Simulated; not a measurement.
The geometry has C3v symmetry (within 0.05 Å) and had no frequency check at the DFT level, so a distortion to lower symmetry isn't ruled out.

Species: Al13As13H30 nanodot (charge 0, multiplicity 1).

Level of theory: PBE-D3(BJ)/def2-SVP run with an electronic-structure code. No frequencies were computed at this level.

Input:
```yaml
crystal:
  periodic: [false, false, false]
  atoms:
    - { symbol: Al, position_ang: [-0.681218, -0.572495, -0.773333] }
    - { symbol: As, position_ang: [0.764675, 0.662707, 0.972393] }
    - { symbol: As, position_ang: [-2.329959, -2.088702, 0.379424] }
    - { symbol: As, position_ang: [-1.772395, 1.31051, -2.057457] }
    - { symbol: Al, position_ang: [-0.938873, 1.459674, 2.599438] }
    - { symbol: As, position_ang: [0.992521, -1.842087, -2.176634] }
    - { symbol: Al, position_ang: [1.419234, -1.189055, 2.491466] }
    - { symbol: Al, position_ang: [2.528514, 2.22977, 0.056407] }
    - { symbol: Al, position_ang: [-4.144757, -0.791745, 1.570376] }
    - { symbol: Al, position_ang: [-3.335581, 2.873701, -0.869651] }
    - { symbol: As, position_ang: [-2.672601, -0.125539, 3.431374] }
    - { symbol: As, position_ang: [-1.915813, 3.282896, 1.061714] }
    - { symbol: Al, position_ang: [-1.202592, -4.075503, 1.466663] }
    - { symbol: Al, position_ang: [-0.104551, 3.071369, -2.758309] }
    - { symbol: As, position_ang: [-0.275914, -2.797836, 3.359414] }
    - { symbol: As, position_ang: [1.176509, 4.086273, -0.884416] }
    - { symbol: Al, position_ang: [2.408257, -3.621227, -1.108482] }
    - { symbol: Al, position_ang: [2.909167, -0.366722, -2.890981] }
    - { symbol: As, position_ang: [3.044395, -2.312499, 0.840818] }
    - { symbol: As, position_ang: [4.160997, 0.707927, -1.029735] }
    - { symbol: As, position_ang: [-4.91155, 1.048394, 0.117902] }
    - { symbol: Al, position_ang: [-0.543363, -0.658329, 4.566852] }
    - { symbol: Al, position_ang: [-1.178508, 4.822779, -0.711652] }
    - { symbol: As, position_ang: [0.455899, -5.012618, -0.099658] }
    - { symbol: As, position_ang: [1.557164, 1.527311, -3.846031] }
    - { symbol: Al, position_ang: [4.600845, -1.726132, -0.97289] }
    - { symbol: H, position_ang: [-2.903282, -2.569827, -0.982683] }
    - { symbol: H, position_ang: [-2.125001, 0.684271, -3.423999] }
    - { symbol: H, position_ang: [-0.73718, 2.466419, 3.806707] }
    - { symbol: H, position_ang: [0.263971, -2.026699, -3.526581] }
    - { symbol: H, position_ang: [2.496863, -1.121565, 3.652838] }
    - { symbol: H, position_ang: [3.374531, 2.925453, 1.189501] }
    - { symbol: H, position_ang: [-5.320991, -1.70433, 2.050909] }
    - { symbol: H, position_ang: [-4.46602, 3.806887, -1.389611] }
    - { symbol: H, position_ang: [-3.241514, 1.1721, 4.02352] }
    - { symbol: H, position_ang: [-3.017483, 4.152338, 1.689958] }
    - { symbol: H, position_ang: [-2.235164, -5.146996, 1.952293] }
    - { symbol: H, position_ang: [-0.435148, 4.049504, -3.942132] }
    - { symbol: H, position_ang: [1.017236, -3.512845, 3.786015] }
    - { symbol: H, position_ang: [1.924575, 4.646342, -2.118148] }
    - { symbol: H, position_ang: [3.211495, -4.833883, -1.661222] }
    - { symbol: H, position_ang: [3.782374, -0.774371, -4.132184] }
    - { symbol: H, position_ang: [3.784774, -3.53916, 1.401327] }
    - { symbol: H, position_ang: [4.729893, 1.44079, -2.269897] }
    - { symbol: H, position_ang: [-6.382151, 0.708558, -0.025741] }
    - { symbol: H, position_ang: [-5.219275, 1.865193, 1.357166] }
    - { symbol: H, position_ang: [0.602605, 0.40654, 4.084383] }
    - { symbol: H, position_ang: [-0.695773, -0.838438, 6.11044] }
    - { symbol: H, position_ang: [-1.298147, 6.346534, -0.377922] }
    - { symbol: H, position_ang: [-2.066687, 4.405529, -2.076327] }
    - { symbol: H, position_ang: [-0.052697, -6.432829, -0.251001] }
    - { symbol: H, position_ang: [1.296415, -5.438104, 1.087863] }
    - { symbol: H, position_ang: [1.003253, 1.092402, -5.181815] }
    - { symbol: H, position_ang: [2.567557, 2.423899, -4.517318] }
    - { symbol: H, position_ang: [6.107953, -2.049312, -0.706954] }
    - { symbol: H, position_ang: [4.022817, -2.506922, -2.344099] }
basis:
  gaussian: { orbitals: def2-svp }
hamiltonian:
  xc: pbe
  dispersion: d3bj
relax:
  max_steps: 150
  f_tol: 0.02
scf:
  lower_state_search: "off"
```

Output:

```
[...]
8968 factors; their error is unknown
mean field evaluation 96: about -876916.0281 eV, gradient 1.6e-1 eV
mean field -876915.37390321 eV, -32226.0455963540 hartree, gradient 1.3e-6 eV, S^2 0.000000; 0 other end points of the search recorded, 0 dependent functions left out
reference -876915.37401811 eV, -32226.0456005767 hartree; 314, 314 occupied and 486, 486 virtual orbitals, 8968 factors
relax step  11: F+E_penalty+E_count = -876919.71343418 eV  Δ(F+E_penalty+E_count) = -5.333e-2 eV  max|allowed force component| = 1.756e-1 eV/Å  Δτ_max = 0.1912 Å  (20 SCF iters, accepted)
these checks for a lower state are left out or cut short: stability, starts, cluster_reference, orbital_swaps, neighbouring_geometries, increment
8968 factors; their error is unknown
mean field -876915.42663599 eV, -32226.0475342478 hartree, gradient 1.5e-6 eV, S^2 0.000000; 0 other end points of the search recorded, 0 dependent functions left out
reference -876915.42675069 eV, -32226.0475384633 hartree; 314, 314 occupied and 486, 486 virtual orbitals, 8968 factors
relax step  12: F+E_penalty+E_count = -876919.75935642 eV  Δ(F+E_penalty+E_count) = -4.592e-2 eV  max|allowed force component| = 1.118e-1 eV/Å  Δτ_max = 0.1952 Å  (20 SCF iters, accepted)
these checks for a lower state are left out or cut short: stability, starts, cluster_reference, orbital_swaps, neighbouring_geometries, increment
8968 factors; their error is unknown
mean field -876915.48528181 eV, -32226.0496894421 hartree, gradient 1.5e-6 eV, S^2 0.000000; 0 other end points of the search recorded, 0 dependent functions left out
reference -876915.48539643 eV, -32226.0496936543 hartree; 314, 314 occupied and 486, 486 virtual orbitals, 8968 factors
relax step  13: F+E_penalty+E_count = -876919.80757689 eV  Δ(F+E_penalty+E_count) = -4.822e-2 eV  max|allowed force component| = 1.082e-1 eV/Å  Δτ_max = 0.1994 Å  (20 SCF iters, accepted)
these checks for a lower state are left out or cut short: stability, starts, cluster_reference, orbital_swaps, neighbouring_geometries, increment
8968 factors; their error is unknown
mean field -876915.52467395 eV, -32226.0511370766 hartree, gradient 1.1e-6 eV, S^2 0.000000; 0 other end points of the search recorded, 0 dependent functions left out
reference -876915.52478887 eV, -32226.0511412998 hartree; 314, 314 occupied and 486, 486 virtual orbitals, 8968 factors
relax step  14: F+E_penalty+E_count = -876919.84164325 eV  Δ(F+E_penalty+E_count) = -3.407e-2 eV  max|allowed force component| = 1.399e-1 eV/Å  Δτ_max = 0.1946 Å  (20 SCF iters, accepted)
these checks for a lower state are left out or cut short: stability, starts, cluster_reference, orbital_swaps, neighbouring_geometries, increment
8968 factors; their error is unknown
mean field evaluation 128: about -876915.5540 eV, gradient 1.3e-6 eV
mean field -876915.55401522 eV, -32226.0522153485 hartree, gradient 1.4e-6 eV, S^2 0.000000; 0 other end points of the search recorded, 0 dependent functions left out
reference -876915.55413062 eV, -32226.0522195893 hartree; 314, 314 occupied and 486, 486 virtual orbitals, 8968 factors
relax step  15: F+E_penalty+E_count = -876919.86328104 eV  Δ(F+E_penalty+E_count) = -2.164e-2 eV  max|allowed force component| = 1.912e-1 eV/Å  Δτ_max = 0.1951 Å  (20 SCF iters, accepted)
these checks for a lower state are left out or cut short: stability, starts, cluster_reference, orbital_swaps, neighbouring_geometries, increment
8968 factors; their error is unknown
mean field -876915.57484637 eV, -32226.0529808790 hartree, gradient 1.0e-6 eV, S^2 0.000000; 0 other end points of the search recorded, 0 dependent functions left out
reference -876915.57496195 eV, -32226.0529851263 hartree; 314, 314 occupied and 486, 486 virtual orbitals, 8968 factors
relax step  16: F+E_penalty+E_count = -876919.88080333 eV  Δ(F+E_penalty+E_count) = -1.752e-2 eV  max|allowed force component| = 1.859e-1 eV/Å  Δτ_max = 0.1296 Å  (20 SCF iters, accepted)
these checks for a lower state are left out or cut short: stability, starts, cluster_reference, orbital_swaps, neighbouring_geometries, increment
8968 factors; their error is unknown
mean field -876915.59073301 eV, -32226.0535647022 hartree, gradient 2.5e-6 eV, S^2 0.000000; 0 other end points of the search recorded, 0 dependent functions left out
reference -876915.59084869 eV, -32226.0535689532 hartree; 314, 314 occupied and 486, 486 virtual orbitals, 8968 factors
relax step  17: F+E_penalty+E_count = -876919.89898977 eV  Δ(F+E_penalty+E_count) = -1.819e-2 eV  max|allowed force component| = 1.638e-1 eV/Å  Δτ_max = 0.1847 Å  (20 SCF iters, accepted)
these checks for a lower state are left out or cut short: stability, starts, cluster_reference, orbital_swaps, neighbouring_geometries, increment
8968 factors; their error is unknown
mean field -876915.60913038 eV, -32226.0542407930 hartree, gradient 1.3e-6 eV, S^2 0.000000; 0 other end points of the search recorded, 0 dependent functions left out
reference -876915.60924594 eV, -32226.0542450397 hartree; 314, 314 occupied and 486, 486 virtual orbitals, 8968 factors
relax step  18: F+E_penalty+E_count = -876919.91352244 eV  Δ(F+E_penalty+E_count) = -1.453e-2 eV  max|allowed force component| = 1.292e-1 eV/Å  Δτ_max = 0.1270 Å  (20 SCF iters, accepted)
these checks for a lower state are left out or cut short: stability, starts, cluster_reference, orbital_swaps, neighbouring_geometries, increment
8968 factors; their error is unknown
mean field -876915.61310710 eV, -32226.0543869349 hartree, gradient 2.8e-6 eV, S^2 0.000000; 0 other end points of the search recorded, 0 dependent functions left out
reference -876915.61322265 eV, -32226.0543911812 hartree; 314, 314 occupied and 486, 486 virtual orbitals, 8968 factors
relax step  19: F+E_penalty+E_count = -876919.91829973 eV  Δ(F+E_penalty+E_count) = -4.777e-3 eV  max|allowed force component| = 8.398e-2 eV/Å  Δτ_max = 0.0553 Å  (21 SCF iters, accepted)
these checks for a lower state are left out or cut short: stability, starts, cluster_reference, orbital_swaps, neighbouring_geometries, increment
8968 factors; their error is unknown
mean field evaluation 160: about -876915.6161 eV, gradient 1.8e-1 eV
mean field -876915.61612725 eV, -32226.0544979234 hartree, gradient 2.8e-6 eV, S^2 0.000000; 0 other end points of the search recorded, 0 dependent functions left out
reference -876915.61624267 eV, -32226.0545021650 hartree; 314, 314 occupied and 486, 486 virtual orbitals, 8968 factors
relax step  20: F+E_penalty+E_count = -876919.92217920 eV  Δ(F+E_penalty+E_count) = -3.879e-3 eV  max|allowed force component| = 1.102e-2 eV/Å  Δτ_max = 0.0502 Å  (21 SCF iters, accepted)
these checks for a lower state are left out or cut short: stability, starts, cluster_reference, orbital_swaps, neighbouring_geometries, increment
8968 factors; their error is unknown
mean field -876915.61755467 eV, -32226.0545503802 hartree, gradient 1.1e-6 eV, S^2 0.000000; 0 other end points of the search recorded, 0 dependent functions left out
reference -876915.61767012 eV, -32226.0545546227 hartree; 314, 314 occupied and 486, 486 virtual orbitals, 8968 factors
relax step  21: F+E_penalty+E_count = -876919.92321679 eV  Δ(F+E_penalty+E_count) = -1.038e-3 eV  max|allowed force component| = 1.842e-2 eV/Å  Δτ_max = 0.0623 Å  (22 SCF iters, accepted)
these checks for a lower state are left out or cut short: stability, starts, cluster_reference, orbital_swaps, neighbouring_geometries, increment
8968 factors; their error is unknown
mean field -876915.61811645 eV, -32226.0545710251 hartree, gradient 2.9e-6 eV, S^2 0.000000; 0 other end points of the search recorded, 0 dependent functions left out
reference -876915.61823193 eV, -32226.0545752687 hartree; 314, 314 occupied and 486, 486 virtual orbitals, 8968 factors
relax step  22: F+E_penalty+E_count = -876919.92353198 eV  Δ(F+E_penalty+E_count) = -3.152e-4 eV  max|allowed force component| = 1.632e-2 eV/Å  Δτ_max = 0.0626 Å  (21 SCF iters, accepted)
Total energy: -876919.92364745 eV, -32226.2127963711 hartree
Atom 0 at    -0.639485    -0.537572    -0.796125 Å, force     0.002658     0.002518     0.003002 eV/Å
Atom 1 at     0.704342     0.592121     0.885895 Å, force    -0.003900    -0.003326    -0.005023 eV/Å
Atom 2 at    -2.264938    -2.022849     0.343593 Å, force     0.002099     0.001551     0.001452 eV/Å
Atom 3 at    -1.831966     1.169628    -2.140239 Å, force    -0.002227     0.002455    -0.001907 eV/Å
Atom 4 at    -0.741906     1.954640     2.387428 Å, force     0.003950     0.003836    -0.001338 eV/Å
Atom 5 at     0.861430    -1.866613    -2.253660 Å, force     0.002201    -0.002742    -0.001637 eV/Å
Atom 6 at     1.938923    -1.065775     2.274901 Å, force     0.002553     0.003104    -0.000073 eV/Å
Atom 7 at     2.366009     2.105607    -0.187912 Å, force    -0.002668    -0.002233     0.002500 eV/Å
Atom 8 at    -3.873606    -0.845116     1.850300 Å, force     0.000998    -0.002850    -0.006395 eV/Å
Atom 9 at    -3.404249     2.612068    -0.841666 Å, force    -0.003022    -0.000153     0.000572 eV/Å
Atom 10 at    -2.337468     0.315770     3.384187 Å, force    -0.001564    -0.000690     0.006117 eV/Å
Atom 11 at    -1.901072     3.556518     0.864384 Å, force     0.003406     0.005324    -0.002689 eV/Å
Atom 12 at    -1.232869    -3.820041     1.740114 Å, force    -0.002706     0.002202    -0.005481 eV/Å
Atom 13 at    -0.349900     2.761343    -3.368445 Å, force     0.004121     0.000433    -0.005678 eV/Å
Atom 14 at     0.159132    -2.496635     3.280042 Å, force     0.000047    -0.001838     0.002334 eV/Å
Atom 15 at     0.992354     3.698933    -1.529766 Å, force    -0.002400     0.010468     0.001503 eV/Å
Atom 16 at     2.153202    -3.650449    -1.075237 Å, force    -0.002882    -0.003655     0.000646 eV/Å
Atom 17 at     2.571836    -0.533270    -3.492285 Å, force     0.002234     0.004735    -0.005900 eV/Å
Atom 18 at     3.332891    -2.342089     0.644683 Å, force     0.009295     0.004069    -0.003221 eV/Å
Atom 19 at     3.731449     0.610309    -1.645886 Å, force     0.008759    -0.003796     0.001162 eV/Å
Atom 20 at    -4.834529     0.945897     0.375537 Å, force    -0.001631    -0.000507    -0.000847 eV/Å
Atom 21 at    -1.322405    -1.359062     4.998231 Å, force    -0.001319    -0.005118    -0.003796 eV/Å
Atom 22 at    -0.409292     5.327721    -0.176910 Å, force     0.011890    -0.005605     0.010997 eV/Å
Atom 23 at     0.374258    -4.923391     0.157300 Å, force     0.000506    -0.002286    -0.002236 eV/Å
Atom 24 at     1.217743     1.253453    -4.623286 Å, force    -0.004310    -0.002612     0.005494 eV/Å
Atom 25 at     5.230265    -1.029723    -0.415996 Å, force    -0.001494     0.016316     0.011053 eV/Å
Atom 26 at    -3.092930    -2.717572    -0.735891 Å, force     0.000111    -0.000152     0.000559 eV/Å
Atom 27 at    -2.665368     0.437553    -3.190459 Å, force     0.000381     0.000009     0.000653 eV/Å
Atom 28 at     0.084113     2.723007     3.517063 Å, force    -0.003359    -0.000298     0.000715 eV/Å
Atom 29 at    -0.003999    -2.563877    -3.301671 Å, force     0.000354     0.000354     0.000707 eV/Å
Atom 30 at     2.841560    -0.383620     3.401280 Å, force     0.000038    -0.003454    -0.000230 eV/Å
Atom 31 at     3.278887     2.875478     0.871306 Å, force     0.002283     0.001857    -0.000762 eV/Å
Atom 32 at    -5.018753    -1.789984     2.435341 Å, force    -0.000728    -0.001117     0.001634 eV/Å
Atom 33 at    -4.287886     3.583686    -1.748654 Å, force     0.001889    -0.000548     0.000963 eV/Å
Atom 34 at    -3.292942     1.155271     4.232819 Å, force     0.001693    -0.002294    -0.001976 eV/Å
Atom 35 at    -2.868284     4.328245     1.762416 Å, force     0.000950     0.000886    -0.001059 eV/Å
Atom 36 at    -2.285428    -4.868997     2.321639 Å, force    -0.001452    -0.000772     0.001505 eV/Å
Atom 37 at    -1.135248     3.737492    -4.357264 Å, force     0.000349    -0.001110     0.000545 eV/Å
Atom 38 at     0.909356    -3.579005     4.056901 Å, force    -0.002791     0.002252    -0.001405 eV/Å
Atom 39 at     2.006433     4.567154    -2.275786 Å, force    -0.005931    -0.002400     0.004399 eV/Å
Atom 40 at     2.977695    -4.603798    -2.054367 Å, force     0.000210     0.001701     0.001116 eV/Å
Atom 41 at     3.409322    -1.385934    -4.550161 Å, force    -0.001394     0.000248     0.001316 eV/Å
Atom 42 at     4.015737    -3.430391     1.473464 Å, force     0.000673     0.000757    -0.001348 eV/Å
Atom 43 at     4.685862     1.545579    -2.389600 Å, force    -0.002378    -0.006510     0.004530 eV/Å
Atom 44 at    -5.820838     0.316705    -0.605106 Å, force    -0.000861     0.000844     0.002428 eV/Å
Atom 45 at    -5.855219     1.725307     1.198885 Å, force     0.000850    -0.000434     0.000589 eV/Å
Atom 46 at    -0.402112    -0.582903     6.052786 Å, force     0.002516     0.004201     0.003418 eV/Å
Atom 47 at    -2.474073    -2.398682     5.410236 Å, force     0.001328     0.003277    -0.000227 eV/Å
Atom 48 at     0.504901     5.975479     0.968047 Å, force    -0.007104    -0.003477    -0.008825 eV/Å
Atom 49 at    -1.298432     6.183568    -1.202826 Å, force    -0.000507    -0.004118     0.000326 eV/Å
Atom 50 at    -0.404269    -5.786852    -0.832034 Å, force     0.000693    -0.000750     0.002787 eV/Å
Atom 51 at     1.055972    -6.062488     0.908986 Å, force    -0.000497     0.001340     0.000362 eV/Å
Atom 52 at     0.498101     0.660786    -5.831713 Å, force    -0.001560    -0.001109    -0.003516 eV/Å
Atom 53 at     2.187470     2.142397    -5.395128 Å, force     0.001819     0.001576    -0.003103 eV/Å
Atom 54 at     6.027214    -0.245216     0.731407 Å, force    -0.006715    -0.009630    -0.009959 eV/Å
Atom 55 at     5.933310    -1.969508    -1.510803 Å, force    -0.005453    -0.000727     0.003248 eV/Å
Dipole moment:    -1.085990    -0.912356    -1.363186 e Å
Checks for a lower state left out: stability, starts, cluster_reference, orbital_swaps, neighbouring_geometries, increment
```

Cost: roughly 2.1 core-hours.
